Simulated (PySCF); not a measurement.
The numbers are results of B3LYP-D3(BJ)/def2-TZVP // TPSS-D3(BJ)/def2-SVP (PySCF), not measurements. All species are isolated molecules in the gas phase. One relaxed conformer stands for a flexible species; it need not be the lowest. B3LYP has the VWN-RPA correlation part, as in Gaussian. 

Reference species: [Pt(CO)3(CS)] (neutral, multiplicity 1).

The HOMO–LUMO gap comes out as 4.87 eV and the LUMO is -2.34 eV.

Changed species: [Pt(CO)3(S(CH3)2)] (L = S(CH3)2; the reference has L = CS).

**Question.** Give the shifts of the HOMO–LUMO gap and LUMO.

**Answer.** the HOMO–LUMO gap decreases by 0.55 eV, to 4.32 eV; the LUMO rises by 0.37 eV, to -1.97 eV.
